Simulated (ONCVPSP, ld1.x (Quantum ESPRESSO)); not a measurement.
Pseudopotentials across the periodic table

Generated with ld1.x 7.5 (TM, RRKJ, ultrasoft, PAW), atompaw 4.2 or ONCVPSP 4.0.1. The cutoff is in Ry: for ld1.x and atompaw files where the sum of valence levels is converged to 10 mRy in a Bessel basis, for ONCV files where the hardest occupied wave has 1 mHa per electron of residual kinetic energy. The error is the largest all-electron minus pseudo excitation energy over each file’s own test configurations (ionisations up to +4, promotions, holes and added fractions of an electron), all of which were solved. The labels leave out finer settings (local radius, basis sizes, second energies), which also bear on the numbers. Spin-polarised tests are not counted. The rows are a selection from randomly drawn settings: files with unsolved tests, undetermined cutoffs or missed reference levels are left out.

A true bound ghost makes a file unfit for plane-wave use even where its test errors are small: the radial tests pick states by their node count and pass the ghost by.

| element | potential | cutoff (Ry) | largest error (meV) | bound ghosts |
| --- | --- | --- | --- | --- |
| S | TM, BP86, scalar-relativistic, rc 1.20/1.40/1.40 (spd), local smoothed, core correction no, reference 3s2 3p2 | 45 | +676 | none |
| Ar | ONCV, PBEsol, scalar-relativistic, rc 1.00/1.35 (sp), local smoothed, core correction yes, reference 3s2 3p6, qcut 7.2/5.2, projectors 2/3 | 94 | +91 | s |
| Ag | ONCV, PBE, scalar-relativistic, rc 0.95/1.00/1.65 (spd), local smoothed, core correction yes, reference 4s2 4p6 4d9, qcut 8/8.5/11.2, projectors 2/2/3 | 205 | +2.9 | none |
| Ta | ONCV, LDA (Perdew-Zunger), scalar-relativistic, rc 1.90/1.70/2.45 (spd), local smoothed, core correction yes, reference 5s2 5p6 5d3 6s2, qcut 6.2/7.7/7.3, projectors 3/2/1 | 40 | -13 | none |
| Ir | ONCV, LDA (Perdew-Wang 92), scalar-relativistic, rc 1.55/1.55/2.15 (spd), local smoothed, core correction yes, reference 5s2 5p6 5d7 6s2, qcut 7.3/10.1/8.4, projectors 2/2/3 | 64 | -23 | none |
| Au | ONCV, revPBE, scalar-relativistic, rc 1.60/1.40/1.95 (spd), local smoothed, core correction yes, reference 5s2 5p6 5d9 6s2, qcut 8.1/11.9/8.7, projectors 3/1/2 | 86 | +38 | none |
| Np | ONCV, Wu-Cohen, scalar-relativistic, rc 2.35/2.50/4.00/1.30 (spdf), local smoothed, core correction yes, reference 5f4 6s2 6p6 6d1 7s1, qcut 5/5.6/3.1/8.9, projectors 2/1/1/2 | 204 | +73 | s, p, d |

Q: Fill in the row for Er: TM, PBEsol, fully relativistic, rc 3.55/4.10/2.80/1.15 (spdf), local p, core correction no, reference 4f12 5d0.5 6s1.5 6p0.

A: cutoff 300 Ry, largest error -1964 meV, bound ghosts: none.

Run times: 8 timed runs behind this took 2.8 to 15 s of wall time each (median 7 s), on one thread (processor not recorded).
